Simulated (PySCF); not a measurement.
Isomers of C8H7N, mass 117.058 u with the commonest isotopes. Method: PBE0/pcSseg-1 in PySCF (dipole) on a GFN2-xTB geometry, gas phase. One conformer each, none proved a minimum here; rigid rotors.

Question: Order these by rotational constant C, smallest first.
A. `[CH2:1]=[C:2]1[CH:3]=[CH:4]/[C:5]1=[CH:6]/[CH2:7][C:8]#[N:9]` with C5–C6–C7–C8 114°
B. `CC1=CC(C#N)=CC=C1` (meta-tolunitrile)
C. `[CH2:1]=[C:2]=[C:3]=[CH:4][n:5]1[cH:6][cH:7][cH:8][cH:9]1` with C3–C4–N5–C6 180°

Answer: C (728.3 MHz), A (819.5 MHz), B (898.6 MHz).

Question: Order these by rotational constant B, smallest first.
A. `[CH2:1]=[C:2]=[C:3]=[CH:4][n:5]1[cH:6][cH:7][cH:8][cH:9]1` with C3–C4–N5–C6 180°
B. meta-tolunitrile, `Cc1cccc(C#N)c1`
C. `[CH2:1]=[C:2]1[CH:3]=[CH:4]/[C:5]1=[CH:6]/[CH2:7][C:8]#[N:9]` with C5–C6–C7–C8 114°

Answer: A (828.7 MHz), C (942.5 MHz), B (1219 MHz).

Question: Order these by out-of-plane moment Σ m c² = (Ia + Ib − Ic)/2, largest first.
A. `CC1=CC(C#N)=CC=C1` (meta-tolunitrile)
B. `[CH2:1]=[C:2]1[CH:3]=[CH:4]/[C:5]1=[CH:6]/[CH2:7][C:8]#[N:9]` with C5–C6–C7–C8 114°
C. `[CH2:1]=[C:2]=[C:3]=[CH:4][n:5]1[cH:6][cH:7][cH:8][cH:9]1` with C3–C4–N5–C6 180°

Answer: B (31.16 u·Å²), A (1.56 u·Å²), C (0.00 u·Å²).

```
           SMILES  point group  Ia (u·Å²)  Ib (u·Å²)  Ic (u·Å²)      κ  μa (D)  μb (D)  μc (D)
C=C1C=C/C1=C/CC#N           C1     142.76     536.24     616.68  -0.91    3.72    0.24    2.29
   Cc1cccc(C#N)c1            –     150.97     414.54     562.39  -0.74    4.84    1.05    0.05
   C=C=C=Cn1cccc1           Cs      84.12     609.81     693.93  -0.96    0.33    0.53    0.00
```

Run times: 3 timed runs behind this (PBE0/pcSseg-1 NMR shielding; inputs of 16 atoms) took 21 to 83 s of wall time each, on one thread of Intel Xeon at 2.5 GHz (where recorded). Some hosts were shared, so the times are rough.
